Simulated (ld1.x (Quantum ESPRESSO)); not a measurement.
# Building the TM potential for Zn (LDA (PZ), fully relativistic).

zinc (Zn), norm-conserving Troullier–Martins (Kleinman–Bylander form), made with ld1.x (Quantum ESPRESSO) 7.5 (LDA (PZ), fully relativistic). Core [Ar], reference 3d10 4s0 4p0 (charge +2). Waves: 4s (bound, empty): rc 1.45 bohr; 3d (bound): rc 0.75 bohr; 4p (bound, empty): rc 2.45 bohr. Local part: the p channel. Core correction: none.

Open shells are filled in proportion to 2j + 1 (rel_dist='average').

All-electron outer shells of the reference configuration (LDA (PZ), scalar-relativistic, ld1.x):

```
shell  level (eV)  outermost node (bohr)  outermost maximum (bohr)
   3p     -104.26                   0.25                      0.59
   3d      -31.22                      –                      0.56
   4s      -23.24                   0.84                      1.89
   4p      -15.70                   0.91                      2.25
```

What the tests gave:

```
Cutoffs needed      : over 300 Ry and over 300 Ry (the cutoffs (Ry, on a coarse ladder) from which the occupation-weighted sum of valence levels, in a spherical-Bessel basis at the reference potential, stays within 10 and 1 mRy of its value at 400 Ry)
Ghost test          : ghost state, extra bound levels that the all-electron valence spectrum of the same l lacks: s at -344.0 eV; a true bound ghost makes a file unfit for plane-wave use (spherical-Bessel basis up to 400 Ry, 20 bohr box)
Configuration tests : 6 of 7 tests not solved or not reliable; not counted: 3d9 4s0 4p0 (solver errors, printed error -583 meV); 3d8 4s0 4p0 (solver errors, printed error -2.7 eV)
```

Generation and tests took about 1.7 s on one core of a shared server CPU.
